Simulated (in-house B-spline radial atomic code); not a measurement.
Orbital energies and mean radii along the 33-electron series, configuration 1s2 2s2 2p6 3s2 3p6 3d10 4s2 4p1/2(2) 4p3/2(1). The effective charge is n√(-2ε), a non-relativistic measure. Computed with a radial B-spline atomic code at the basis-set limit: Dirac-Hartree-Fock, jj configuration that fills j = l - 1/2 first, finite nuclei.

| ion | Z | energy of 4p1/2 (Eh) | mean radius of 4p1/2 (bohr) | energy of 3p3/2 (Eh) | mean radius of 3p3/2 (bohr) | effective charge of 4p1/2 |
| --- | --- | --- | --- | --- | --- | --- |
| Np60+ | 93 | -157.41 | 0.27865 | -288.25 | 0.15069 | 70.972 |
| Pu61+ | 94 | -162.62 | 0.27401 | -296.64 | 0.14869 | 72.138 |
| Am62+ | 95 | -167.95 | 0.26948 | -305.16 | 0.14673 | 73.311 |
| Cm63+ | 96 | ? | ? | ? | ? | ? |
| Bk64+ | 97 | ? | ? | ? | ? | ? |
| Cf65+ | 98 | -184.62 | 0.25648 | -331.48 | 0.14111 | 76.862 |
| Es66+ | 99 | -190.41 | 0.25234 | -340.51 | 0.13933 | 78.058 |
| Fm67+ | 100 | ? | ? | ? | ? | ? |
| Md68+ | 101 | -202.36 | 0.2443 | -358.97 | 0.13587 | 80.47 |
| No69+ | 102 | -208.52 | 0.2404 | -368.39 | 0.1342 | 81.686 |

Q: Fill in the row of Cm63+.

A: energy of 4p1/2 (Eh): -173.39; mean radius of 4p1/2 (bohr): 0.26505; energy of 3p3/2 (Eh): -313.81; mean radius of 3p3/2 (bohr): 0.14481; effective charge of 4p1/2: 74.489.

Q: Fill in the row of Bk64+.

A: energy of 4p1/2 (Eh): -178.95; mean radius of 4p1/2 (bohr): 0.26072; energy of 3p3/2 (Eh): -322.58; mean radius of 3p3/2 (bohr): 0.14294; effective charge of 4p1/2: 75.672.

Q: Fill in the row of Fm67+.

A: energy of 4p1/2 (Eh): -196.32; mean radius of 4p1/2 (bohr): 0.24828; energy of 3p3/2 (Eh): -349.68; mean radius of 3p3/2 (bohr): 0.13758; effective charge of 4p1/2: 79.26.

Q: How does the screening of 4p1/2 change?

A: Z less the effective charge goes from 22.03 at Z = 93 to 20.31 at Z = 102; as the effective charge is taken from the energy by the non-relativistic formula, relativistic binding enters this too.

Run times: 10 timed runs behind this needed 0.31 to 1 s of wall time each (median 0.49 s), on one thread (processor not recorded).
